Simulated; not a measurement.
Au3.5+, 75.5 electrons, occupied as [Xe] 4f14 5d(up 4.25, down 3.25) (fractional occupations, a model configuration). All-electron calculation, scalar-relativistic Kohn-Sham, PBE, spin-polarised, spherical densities, point nucleus. Program: a radial shooting solver on a logarithmic mesh with Libxc functionals.

Radial electron density D(r) = 4 pi r^2 rho(r):

r (bohr),D(r) (e/bohr),spin D(r)
0.0007361,6.601,-0.0000179
0.0008433,8.102,-0.0000219
0.0009739,10.04,-0.0000271
0.001125,12.40,-0.0000334
0.001289,15.08,-0.0000404
0.001488,18.47,-0.0000493
0.001719,22.52,-0.0000598
0.001969,27.02,-0.0000714
0.002274,32.55,-0.0000855
0.002626,38.92,-0.000101
0.003009,45.70,-0.000118
0.003475,53.67,-0.000137
0.004013,62.30,-0.000158
0.004598,70.87,-0.000178
0.00531,80.06,-0.000198
0.006132,88.92,-0.000218
0.007026,96.49,-0.000235
0.008114,103.1,-0.000250
0.00937,107.6,-0.000264
0.01074,109.5,-0.000275
0.0124,109.0,-0.000285
0.01432,106.2,-0.000291
0.0164,102.4,-0.000280
0.01895,98.63,-0.000218
0.02188,97.03,-0.0000224
0.02507,99.21,0.000433
0.02895,106.4,0.00149
0.03343,118.1,0.00361
0.0383,131.0,0.00723
0.04424,142.7,0.0137
0.05109,148.2,0.0237
0.05853,145.3,0.0370
0.0676,134.9,0.0546
0.07807,122.5,0.0736
0.08944,115.5,0.0887
0.1033,117.8,0.0952
0.1193,128.0,0.0857
0.1367,136.7,0.0606
0.1578,134.9,0.0244
0.1823,118.4,-0.00322
0.2088,96.13,-0.000530
0.2412,78.57,0.0447
0.2785,75.69,0.120
0.3191,83.07,0.181
0.3685,89.48,0.190
0.4256,84.51,0.126
0.4876,69.36,0.0355
0.5632,49.89,-0.0121
0.6504,34.71,0.0624
0.7451,26.70,0.259
0.8605,22.69,0.543
0.9938,19.81,0.795
1.139,16.41,0.912
1.315,12.13,0.875
1.519,8.024,0.708
1.74,4.910,0.498
2.009,2.616,0.291
2.321,1.230,0.143
2.659,0.5268,0.0612
3.07,0.1800,0.0203
3.546,0.04904,0.00525
4.062,0.01118,0.00111
4.692,0.001713,0.000152

D(r) has 4 maxima, at r = 0.0112, 0.0519, 0.145, 0.374 bohr, and minima at 0.0217, 0.0931, 0.265 bohr, inside which lie 1.88, 11.01, 29.96 electrons.

Cost: the run behind this took 0.39 s of wall time on one thread (processor not recorded).
